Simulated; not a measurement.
Po V, configuration [Hg].

Method: scalar-relativistic Kohn-Sham, LDA (Slater exchange, Perdew-Wang correlation), spin-polarised, spherical densities, point nucleus; computed with a radial shooting solver on a logarithmic mesh with Libxc functionals.

Energy parts (Ry):
total: -44355.5700
kinetic: 50505.3019
electron-nucleus: -110810.6271
Hartree: 16729.5600
exchange-correlation: -779.8049

Orbitals (lengths in bohr, moments of r in powers of bohr; r(max) is where P^2 peaks):
| orbital | occ. | eigenvalue (Ry) | <r^2> | <1/r> | r(max) |
|---|---|---|---|---|---|
| 1s | 2 | -6854.473 | 0.0003355 | 105.3 | 0.009478 |
| 2s | 2 | -1239.683 | 0.005075 | 24.74 | 0.05526 |
| 2p | 6 | -1058.017 | 0.004361 | 21.53 | 0.04623 |
| 3s | 2 | -303.1390 | 0.03261 | 9.162 | 0.1559 |
| 3p | 6 | -251.4437 | 0.03398 | 8.237 | 0.1566 |
| 3d | 10 | -200.3240 | 0.02816 | 7.717 | 0.1275 |
| 4s | 2 | -72.76253 | 0.1547 | 3.960 | 0.3496 |
| 4p | 6 | -55.82870 | 0.1778 | 3.545 | 0.3698 |
| 4d | 10 | -36.74176 | 0.1981 | 3.193 | 0.3749 |
| 4f | 14 | -15.77331 | 0.2189 | 2.815 | 0.3341 |
| 5s | 2 | -15.65594 | 0.7307 | 1.699 | 0.7518 |
| 5p | 6 | -10.80883 | 0.9502 | 1.459 | 0.8383 |
| 5d | 10 | -5.41641 | 1.533 | 1.132 | 0.9952 |
| 6s | 2 | -3.99624 | 3.926 | 0.6863 | 1.719 |
| 6p | 0 | -2.92080 | 5.635 | 0.5658 | 2.052 |
| 6d | 0 | -1.76533 | 10.49 | 0.4163 | 2.799 |
| 7s | 0 | -1.69635 | 15.67 | 0.3451 | 3.640 |
| 5f | 0 | -1.51919 | 7.429 | 0.5009 | 2.067 |

The highest occupied level is 6s at -54.372 eV. The density falls to 0.001 e/bohr^3 at r = 3.27 bohr. Summed over all electrons, <r^2> = 37.36 bohr^2, which gives a Langevin (diamagnetic) susceptibility term of -29.6 x 10^-6 cm^3/mol. For comparison, the ionisation energy in NIST's Atomic Spectra Database is 57 eV (theoretical). In exact Kohn-Sham theory the highest level is minus the ionisation energy, but local and semilocal functionals leave it too shallow, through self-interaction and a potential that decays too fast; potentials with the right tail come closer.

Run on one thread of a shared host, so times are rough (Arm Neoverse N1): 0.43 s of CPU time, 0.43 s wall, 14 iterations on 2554 mesh points.

Beside tabulated values, note that scalar-relativistic runs lack spin-orbit coupling.
